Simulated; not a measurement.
Ideal-gas functions of H5OSSi2 (`O[SiH2]S[SiH2]`) radical at 800 K and 1 bar, from a frequency run at PBE0-D4/def2-TZVP.

Molar mass 109.28 g/mol, point group C1 (symmetry number 1), electronic degeneracy 2, moments of inertia 83.078, 255.477, 295.977 u Å². Harmonic wavenumbers (cm⁻¹, unscaled): 39, 127, 133, 196, 281, 490, 514, 579, 654, 679, 743, 837, 885, 907, 921, 952, 2154, 2206, 2216, 2277, 3916.

Use S(trans) = R[1.5 ln M + 2.5 ln T − 1.1517]; rotational temperatures θ = 24.2544 K / I; S(rot) = R[ln(√π/σ · √(T³/θAθBθC)) + 1.5]; for each mode x = 1.438777 ν̃/T, S = R[x/(eˣ − 1) − ln(1 − e⁻ˣ)] and H = RT x/(eˣ − 1); 1 cm⁻¹ = 0.0119627 kJ/mol; R = 8.31446 J/(mol·K).

Question: By hand: the entropy, in J/(mol·K).

Answer: Translation 187.9. Rotation: θ = 0.2919, 0.0949, 0.0819 K, giving 125.9. Vibration, mode by mode: 30.41, 20.61, 20.23, 17.03, 14.08, 9.63, 9.26, 8.34, 7.43, 7.15, 6.50, 5.66, 5.28, 5.11, 5.01, 4.79, 0.86, 0.80, 0.78, 0.72, 0.06, in all 179.7. Electronic 5.8. Sum 499.3 J/(mol·K).

Question: By hand: H − E and G − E in kJ/mol, counted from the electronic energy.

Answer: Zero-point energy ½ × 21706 × 0.0119627 = 129.8; thermal vibration 66.3; translation, rotation and pV give 4 RT = 26.6. H − E = 222.7 kJ/mol, and G − E = 222.7 − 800 × 499.3/1000 = -176.7 kJ/mol.

Vibration gives 36 % of the entropy, 71.2 J/(mol·K) of it from the modes under 150 cm⁻¹: soft modes count most, and the harmonic formula is weakest for them. The sum counts one conformer and one mirror image; others add a mixing term.

Wall-clock times of runs on this molecule (9 atoms): PBE0-D4/def2-TZVP relaxation, 47 s; PBE0-D4/def2-TZVP vibrational analysis, 1.7 min. They ran on 4 threads of Arm Neoverse V2. The hosts were shared, so the times are rough. The program was a development build.
